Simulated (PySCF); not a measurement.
The PySCF input:
```python
from pyscf import gto, scf

mol = gto.M(
    atom='''
C     0.62144743   -1.03886727   -0.00704831
C     1.15265949    0.20944187    0.02891025
N     0.05451505    1.04591052    0.02172701
C    -1.04336427    0.24979233   -0.01753433
N    -0.70674734   -1.01313845   -0.03511281
H     2.15724996    0.57184534    0.05764149
H     0.07195203    2.05438155    0.04192068
H    -2.04803183    0.62216701   -0.03182727
''',
    basis='sto-3g',
    spin=1,
    verbose=4,
)

mf = scf.UHF(mol)
mf = mf.density_fit(auxbasis='def2-universal-jkfit')
mf.kernel()
```

Task: Predict the HOMO energy from DF-HF/STO-3G in PySCF.

Result: -7.42 eV

Task: Give the total energy at the level DF-HF/STO-3G.

Result: -221.3296 Eh

These values belong to the UHF state on which the SCF converged, which isn't shown to be the lowest. It is strongly spin-contaminated: its ⟨S²⟩ of 1.20 lies well above that of a pure doublet. The HOMO is the highest occupied level of either spin, here a beta one.
